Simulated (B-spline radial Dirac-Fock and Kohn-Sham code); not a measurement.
Magnetic form factor of the 4f shell of Es⁵²⁺

System: einsteinium as Es⁵²⁺, 1s2 2s2 2p6 3s2 3p6 3d10 4s2 4p6 4d10 4f1.

The run's input, task.json:

```json
{"items": [{
  "Z": 99,
  "q": 52,
  "cfg": [[1, 0, 2], [2, 0, 2], [2, 1, 6], [3, 0, 2], [3, 1, 6], [3, 2, 10], [4, 0, 2], [4, 1, 6], [4, 2, 10], [4, 3, 1]],
  "A": 252,
  "rrms": 5.8505,
  "do": ["scatter"],
  "s": [0.0, 0.05, 0.1, 0.15, 0.2, 0.25, 0.3, 0.35, 0.4, 0.45, 0.5, 0.6, 0.7, 0.8, 0.9, 1.0, 1.1, 1.2, 1.4, 1.6, 1.8, 2.0, 2.5, 3.0, 3.5, 4.0, 5.0, 6.0],
  "pz": [0, 0.1, 0.14, 0.19, 0.26, 0.35, 0.48, 0.66, 0.91, 1.2, 1.7, 2.3, 3.2, 4.4, 6.0, 8.2, 11.0, 15.0, 21.0, 29.0, 40.0],
  "hv_scatter": [5000, 8047.8, 10000, 17479.3, 20000, 30000, 50000, 1000000]
}]}
```

Command: `python xray_run.py task.json out`

These are calculated numbers from an atomic code on a B-spline grid; the model is configuration-average Dirac-Fock orbitals. ⟨j_K⟩ is the integral of the 4f radial density with the spherical Bessel function j_K(4πsr), s = sin θ/λ.

Hund's rules give S = 1/2, L = 3, J = 5/2 for 4f1, so g = 0.857, and the dipole approximation is F = ⟨j0⟩ + C₂⟨j2⟩ with C₂ = (2 − g)/g = 1.333.

| s (Å⁻¹) | ⟨j0⟩ | ⟨j2⟩ | ⟨j4⟩ | ⟨j6⟩ | F (dipole) |
| --- | --- | --- | --- | --- | --- |
| 0 | 1.0000 | 0.0000 | 0.0000 | 0.0000 | 1.0000 |
| 0.05 | 0.9985 | 0.0006 | 0.0000 | 0.0000 | 0.9993 |
| 0.1 | 0.9941 | 0.0023 | 0.0000 | 0.0000 | 0.9973 |
| 0.15 | 0.9869 | 0.0052 | 0.0000 | 0.0000 | 0.9939 |
| 0.2 | 0.9768 | 0.0092 | 0.0000 | 0.0000 | 0.9891 |
| 0.25 | 0.9640 | 0.0143 | 0.0001 | 0.0000 | 0.9830 |
| 0.3 | 0.9485 | 0.0204 | 0.0002 | 0.0000 | 0.9757 |
| 0.35 | 0.9305 | 0.0274 | 0.0003 | 0.0000 | 0.9670 |
| 0.4 | 0.9101 | 0.0353 | 0.0005 | 0.0000 | 0.9572 |
| 0.45 | 0.8875 | 0.0439 | 0.0008 | 0.0000 | 0.9461 |
| 0.5 | 0.8629 | 0.0532 | 0.0012 | 0.0000 | 0.9339 |
| 0.6 | 0.8083 | 0.0734 | 0.0023 | 0.0000 | 0.9062 |
| 0.7 | 0.7479 | 0.0951 | 0.0041 | 0.0001 | 0.8747 |
| 0.8 | 0.6833 | 0.1173 | 0.0067 | 0.0002 | 0.8396 |
| 0.9 | 0.6161 | 0.1391 | 0.0101 | 0.0005 | 0.8017 |
| 1 | 0.5481 | 0.1599 | 0.0144 | 0.0008 | 0.7613 |
| 1.1 | 0.4807 | 0.1789 | 0.0197 | 0.0013 | 0.7192 |
| 1.2 | 0.4151 | 0.1956 | 0.0258 | 0.0021 | 0.6759 |
| 1.4 | 0.2939 | 0.2203 | 0.0402 | 0.0044 | 0.5876 |
| 1.6 | 0.1906 | 0.2325 | 0.0566 | 0.0080 | 0.5006 |

Radial moments of the shell: ⟨r²⟩ = 0.07961, ⟨r⁴⟩ = 0.009898, ⟨r⁶⟩ = 0.001775 in powers of bohr.
